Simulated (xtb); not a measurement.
H$_{3}$Si$_{2}$, charge +1, singlet, geometry from GFN2-xTB (a state made from the parent by changing its charge), atoms displaced at random by about 0.02 Å a coordinate.

Input for xtb:
```
$ xtb mol.xyz --gfn 2 --chrg 1 --opt --json

# file mol.xyz
5

Si     1.36532282    -0.05611390    -0.01832051
Si    -1.07621885     0.02203551     0.02551750
H     -1.41251372     1.40737104    -0.23083719
H     -1.50213836    -0.40961853     1.33999690
H     -1.53613010    -0.87945518    -1.05682507
```

Question: Give the HOMO-LUMO gap at the level GFN2-xTB (xtb 6.7.1).

Answer: 1.44 eV

Question: Predict the total energy at the end of the optimisation from GFN2-xTB.

Answer: -4.4953 Eh
